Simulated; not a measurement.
Series AsH2X: PBE0-D4/def2-TZVP single points on relaxed structures, gas phase. Binding counts from free atoms in the multiplicity of their measured ground term, without zero-point energy. The structures are stationary points that may keep the symmetry of their start.

```json
{"species": "AsH2(SiH3) (SiAsH5)", "atoms": "7", "state": "singlet", "geometry": "r2SCAN-D4/def2-TZVP", "HOMO (eV)": "-7.56", "LUMO (eV)": "0.17", "gap (eV)": "7.73", "vertical IE (eV)": "9.74", "vertical triplet (eV)": "5.51", "binding per atom (eV)": "2.67", "point group (within 0.1 Å)": "Cs"}
{"species": "AsH2Me (CH5As)", "atoms": "7", "state": "singlet", "geometry": "PBE0-D4/def2-TZVP", "HOMO (eV)": "-7.21", "LUMO (eV)": "0.45", "gap (eV)": "7.66", "vertical IE (eV)": "9.59", "vertical triplet (eV)": "5.48", "binding per atom (eV)": "3.19", "point group (within 0.1 Å)": "Cs"}
{"species": "AsH2(SMe) (CH5AsS)", "atoms": "8", "state": "singlet", "geometry": "PBE0-D4/def2-TZVP", "HOMO (eV)": "-6.72", "LUMO (eV)": "-0.48", "gap (eV)": "6.25", "vertical IE (eV)": "8.85", "vertical triplet (eV)": "4.30", "binding per atom (eV)": "3.17", "point group (within 0.1 Å)": "–"}
{"species": "AsH2(OMe) (CH5AsO)", "atoms": "8", "state": "singlet", "geometry": "B3LYP-D4/def2-TZVP", "HOMO (eV)": "-7.16", "LUMO (eV)": "-0.47", "gap (eV)": "6.69", "vertical IE (eV)": "9.38", "vertical triplet (eV)": "4.26", "binding per atom (eV)": "3.29", "point group (within 0.1 Å)": "–"}
{"species": "AsH2Et (C2H7As)", "atoms": "10", "state": "singlet", "geometry": "PBE0-D4/def2-SVP", "HOMO (eV)": "-7.13", "LUMO (eV)": "0.37", "gap (eV)": "7.50", "vertical IE (eV)": "9.38", "vertical triplet (eV)": "5.35", "binding per atom (eV)": "3.51", "point group (within 0.1 Å)": "–"}
{"species": "AsH2(OEt) (C2H7AsO)", "atoms": "11", "state": "singlet", "geometry": "r2SCAN-D4/def2-SVP", "HOMO (eV)": "-7.15", "LUMO (eV)": "-0.41", "gap (eV)": "6.74", "vertical IE (eV)": "9.27", "vertical triplet (eV)": "4.32", "binding per atom (eV)": "3.58", "point group (within 0.1 Å)": "–"}
{"species": "AsH2(NMe2) (C2H8AsN)", "atoms": "12", "state": "singlet", "geometry": "B3LYP-D4/def2-SVP", "HOMO (eV)": "-6.39", "LUMO (eV)": "0.08", "gap (eV)": "6.47", "vertical IE (eV)": "8.33", "vertical triplet (eV)": "4.64", "binding per atom (eV)": "3.50", "point group (within 0.1 Å)": "–"}
{"species": "AsH2(iPr) (C3H9As)", "atoms": "13", "state": "singlet", "geometry": "r2SCAN-D4/def2-SVP", "HOMO (eV)": "-7.08", "LUMO (eV)": "0.28", "gap (eV)": "7.36", "vertical IE (eV)": "9.21", "vertical triplet (eV)": "5.21", "binding per atom (eV)": "3.69", "point group (within 0.1 Å)": "Cs"}
{"species": "AsH2(SiMe3) (C3H11AsSi)", "atoms": "16", "state": "singlet", "geometry": "PBE-D4/def2-SVP", "HOMO (eV)": "-6.96", "LUMO (eV)": "0.40", "gap (eV)": "7.36", "vertical IE (eV)": "8.90", "vertical triplet (eV)": "5.41", "binding per atom (eV)": "3.66", "point group (within 0.1 Å)": "–"}
{"species": "AsH2(tBu) (C4H11As)", "atoms": "16", "state": "singlet", "geometry": "PBE-D4/def2-SVP", "HOMO (eV)": "-7.02", "LUMO (eV)": "0.21", "gap (eV)": "7.23", "vertical IE (eV)": "9.03", "vertical triplet (eV)": "5.06", "binding per atom (eV)": "3.81", "point group (within 0.1 Å)": "Cs"}
```

The gap (eV) runs from 6.25 (AsH2(SMe)) to 7.73 (AsH2(SiH3)). The vertical IE (eV) runs from 8.33 (AsH2(NMe2)) to 9.74 (AsH2(SiH3)). The vertical triplet (eV) runs from 4.26 (AsH2(OMe)) to 5.51 (AsH2(SiH3)).

Cost: 40 of the runs behind this (inputs of 7 to 16 atoms) needed 0.75 to 40 s of wall time each (median 4 s), on 2 to 4 threads of various AMD EPYC, Arm Neoverse and Intel Xeon processors. Among them: PBE0-D4/def2-SVP relaxation (10 atoms), 3 s on 4 threads; PBE0-D4/def2-TZVP single point (30 runs, 7 to 16 atoms), 0.75 to 40 s each on 2 to 4 threads; B3LYP-D4/def2-TZVP relaxation (8 atoms), 6.5 s on 4 threads; r2SCAN-D4/def2-TZVP relaxation (7 atoms), 6.5 s on 4 threads; r2SCAN-D4/def2-SVP relaxation (2 runs, 11 to 13 atoms), 7 to 16 s each on 4 threads; B3LYP-D4/def2-SVP relaxation (12 atoms), 16 s on 4 threads. Launch command of the longest: `dft run in.yaml --threads 2 --pin off --events-out ev --progress --plain --max-ram 31744MiB --backend cpu`. This isn't a like-for-like benchmark. The hosts were shared, and the program was a development build.
